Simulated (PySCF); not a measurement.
PySCF job for C2HCl2, SMILES [C](Cl)=CCl (connectivity only; charge and spin as stated), charge +1, multiplicity 1, ADC(2)/aug-cc-pVDZ. Geometry optimised at PBE0-D3(BJ)/def2-SVP. The spin state was assumed, not searched. The isomer is the one that the SMILES or the coordinates give; other isomers of the formula were not compared.

```python
import numpy as np
from pyscf import gto, scf, dft, adc

mol = gto.M(
    atom='''
    Cl   -0.18715544   -2.05997283   -0.00000000
    C     0.30916366   -0.58088727    0.00000000
    C     0.73535874    0.64641950   -0.00000000
    Cl   -0.28929312    1.99003248   -0.00000000
    H     1.83249124    0.79579258   -0.00000000
    ''',
    basis='aug-cc-pVDZ',
    charge=1,
    spin=0,
    max_memory=1600,
    verbose=4,
)
mf = scf.RHF(mol)
mf.conv_tol = 1e-10
mf.max_cycle = 100
mf.kernel()
res = {}
for kind, nroots in (('ee', 6), ('ip', 6), ('ea', 2)):
    a = adc.ADC(mf).density_fit('aug-cc-pvdz-ri')
    a.method, a.method_type = 'adc(2)', kind
    e, v, p, x = a.kernel(nroots=nroots)
    res[kind] = (e * 27.211386245988, p)
for kind, (e, p) in res.items():
    print(kind, 'energies / eV', np.round(e, 3), 'strengths', np.round(p, 4))
```

Log of the run:

```
PySCF version 2.14.0

[INPUT] verbose = 4
[INPUT] num. atoms = 5
[INPUT] num. electrons = 46
[INPUT] charge = 1
[INPUT] spin (= nelec alpha-beta = 2S) = 0
[INPUT] symmetry False subgroup None
[INPUT] Mole.unit = angstrom
[INPUT] Symbol           X                Y                Z      unit          X                Y                Z       unit  Magmom
[INPUT]  1 Cl    -0.187155440000  -2.059972830000   0.000000000000 AA   -0.353672524322  -3.892784472745   0.000000000000 Bohr   0.0
[INPUT]  2 C      0.309163660000  -0.580887270000   0.000000000000 AA    0.584234645068  -1.097717849546   0.000000000000 Bohr   0.0
[INPUT]  3 C      0.735358740000   0.646419500000   0.000000000000 AA    1.389626621905   1.221555816578   0.000000000000 Bohr   0.0
[INPUT]  4 Cl    -0.289293120000   1.990032480000   0.000000000000 AA   -0.546684766521   3.760616366189   0.000000000000 Bohr   0.0
[INPUT]  5 H      1.832491240000   0.795792580000   0.000000000000 AA    3.462906569265   1.503830028161   0.000000000000 Bohr   0.0

nuclear repulsion = 168.958782784465
number of shells = 37
number of NR pGTOs = 181
number of NR cGTOs = 109
basis = aug-cc-pVDZ
ecp = {}


[settings echo left out]
init E= -996.209995557511
  HOMO = -0.219079409333136  LUMO = -0.077349704388193  gap/eV = 3.85666
cycle= 1 E= -994.746922809311  delta_E= 1.46  |g|= 0.707  |ddm|= 2.89
  HOMO = -0.6589187220859  LUMO = -0.391072118022514  gap/eV = 7.28848
cycle= 2 E= -994.85819376956  delta_E= -0.111  |g|= 0.473  |ddm|= 1.92
  HOMO = -0.617570309781998  LUMO = -0.244559675503755  gap/eV = 10.15014
cycle= 3 E= -994.919499867419  delta_E= -0.0613  |g|= 0.075  |ddm|= 0.726
  HOMO = -0.610830679894915  LUMO = -0.226523707101743  gap/eV = 10.45753
cycle= 4 E= -994.922133719124  delta_E= -0.00263  |g|= 0.027  |ddm|= 0.158
  HOMO = -0.613470294774137  LUMO = -0.22347837582576  gap/eV = 10.61222
cycle= 5 E= -994.922674422386  delta_E= -0.000541  |g|= 0.00934  |ddm|= 0.0723
  HOMO = -0.614498856309645  LUMO = -0.223318504423053  gap/eV = 10.64456
cycle= 6 E= -994.922763775059  delta_E= -8.94e-05  |g|= 0.00538  |ddm|= 0.0262
  HOMO = -0.614720514077938  LUMO = -0.222528073189047  gap/eV = 10.67210
cycle= 7 E= -994.922779641382  delta_E= -1.59e-05  |g|= 0.00106  |ddm|= 0.0131
  HOMO = -0.614601994712085  LUMO = -0.222300114263424  gap/eV = 10.67508
cycle= 8 E= -994.9227806189  delta_E= -9.78e-07  |g|= 0.000378  |ddm|= 0.00322
  HOMO = -0.614611412992866  LUMO = -0.22224031016793  gap/eV = 10.67696
cycle= 9 E= -994.922780702863  delta_E= -8.4e-08  |g|= 0.000101  |ddm|= 0.00107
  HOMO = -0.614594565659055  LUMO = -0.222235100945679  gap/eV = 10.67664
cycle= 10 E= -994.922780712415  delta_E= -9.55e-09  |g|= 2.69e-05  |ddm|= 0.000603
  HOMO = -0.614594863430607  LUMO = -0.222235144559652  gap/eV = 10.67665
cycle= 11 E= -994.92278071315  delta_E= -7.36e-10  |g|= 6.46e-06  |ddm|= 0.000135
  HOMO = -0.614594638573563  LUMO = -0.222234607651581  gap/eV = 10.67666
cycle= 12 E= -994.922780713183  delta_E= -3.3e-11  |g|= 2.3e-06  |ddm|= 2.41e-05
  HOMO = -0.61459501332308  LUMO = -0.222235161891069  gap/eV = 10.67666
Extra cycle  E= -994.922780713183  delta_E= 4.55e-13  |g|= 1.28e-06  |ddm|= 6.71e-06
converged SCF energy = -994.922780713183

******** <class 'pyscf.adc.radc.RADC'> ********
******** ADC Orbital Information ********
Number of Frozen Occupied Orbitals: 0
Number of Frozen Virtual Orbitals: 0
Number of Active Occupied Orbitals: 23
Number of Active Virtual Orbitals: 86
*****************************************
******** <class 'pyscf.df.df.DF'> ********
auxbasis = aug-cc-pvdz-ri
Reference correlation energy (doubles): -0.55221076
MP2 correlation energy of reference state (a.u.) = -0.55221076

******** <class 'pyscf.adc.radc_ee.RADCEE'> ********
max_space = 12
max_cycle = 50
conv_tol = 1e-08

*************************************************************
        ADC calculation summary (singlet states only)
*************************************************************
adc(2) root 0  |  Energy (Eh) =   0.0680636924  |  Energy (eV) =   1.85210741  |  Osc. strength = 0.00002382  |  conv = True
adc(2) root 1  |  Energy (Eh) =   0.1348994471  |  Energy (eV) =   3.67080093  |  Osc. strength = 0.00494689  |  conv = True
adc(2) root 2  |  Energy (Eh) =   0.1823938113  |  Energy (eV) =   4.96318841  |  Osc. strength = 0.00044881  |  conv = True
adc(2) root 3  |  Energy (Eh) =   0.2297165442  |  Energy (eV) =   6.25090556  |  Osc. strength = 0.00466210  |  conv = True
adc(2) root 4  |  Energy (Eh) =   0.2514408293  |  Energy (eV) =   6.84205347  |  Osc. strength = 0.00008875  |  conv = True
adc(2) root 5  |  Energy (Eh) =   0.2599832195  |  Energy (eV) =   7.07450375  |  Osc. strength = 0.00002105  |  conv = False

WARN: Davidson iterations for 1 root(s) did not converge!!!


******** <class 'pyscf.adc.radc.RADC'> ********
******** ADC Orbital Information ********
Number of Frozen Occupied Orbitals: 0
Number of Frozen Virtual Orbitals: 0
Number of Active Occupied Orbitals: 23
Number of Active Virtual Orbitals: 86
*****************************************
******** <class 'pyscf.df.df.DF'> ********
auxbasis = aug-cc-pvdz-ri
Reference correlation energy (doubles): -0.55221076
MP2 correlation energy of reference state (a.u.) = -0.55221076

******** <class 'pyscf.adc.radc_ip.RADCIP'> ********
max_space = 12
max_cycle = 50
conv_tol = 1e-08

*************************************************************
        ADC calculation summary (doublet states only)
*************************************************************
adc(2) root 0  |  Energy (Eh) =   0.5809634057  |  Energy (eV) =  15.80881949  |  Spec. factor = 1.78880747  |  conv = True
adc(2) root 1  |  Energy (Eh) =   0.6278027400  |  Energy (eV) =  17.08338270  |  Spec. factor = 1.79153839  |  conv = True
adc(2) root 2  |  Energy (Eh) =   0.6862033002  |  Energy (eV) =  18.67254289  |  Spec. factor = 1.77317051  |  conv = True
adc(2) root 3  |  Energy (Eh) =   0.7430318006  |  Energy (eV) =  20.21892515  |  Spec. factor = 1.78237400  |  conv = True
adc(2) root 4  |  Energy (Eh) =   0.7709189594  |  Energy (eV) =  20.97777340  |  Spec. factor = 1.71158003  |  conv = True
adc(2) root 5  |  Energy (Eh) =   0.8052957921  |  Energy (eV) =  21.91321466  |  Spec. factor = 1.75221381  |  conv = True

******** <class 'pyscf.adc.radc.RADC'> ********
******** ADC Orbital Information ********
Number of Frozen Occupied Orbitals: 0
Number of Frozen Virtual Orbitals: 0
Number of Active Occupied Orbitals: 23
Number of Active Virtual Orbitals: 86
*****************************************
******** <class 'pyscf.df.df.DF'> ********
auxbasis = aug-cc-pvdz-ri
Reference correlation energy (doubles): -0.55221076
MP2 correlation energy of reference state (a.u.) = -0.55221076

******** <class 'pyscf.adc.radc_ea.RADCEA'> ********
max_space = 12
max_cycle = 50
conv_tol = 1e-08

*************************************************************
        ADC calculation summary (doublet states only)
*************************************************************
adc(2) root 0  |  Energy (Eh) =  -0.3160017626  |  Energy (eV) =  -8.59884594  |  Spec. factor = 1.78645394  |  conv = True
adc(2) root 1  |  Energy (Eh) =  -0.1436967731  |  Energy (eV) =  -3.91018836  |  Spec. factor = 1.88534624  |  conv = True
ee energies / eV [1.852 3.671 4.963 6.251 6.842 7.075] strengths [0.     0.0049 0.0004 0.0047 0.0001 0.    ]
ip energies / eV [15.809 17.083 18.673 20.219 20.978 21.913] strengths [1.7888 1.7915 1.7732 1.7824 1.7116 1.7522]
ea energies / eV [-8.599 -3.91 ] strengths [1.7865 1.8853]
```

The run did not converge; its last values are not results.
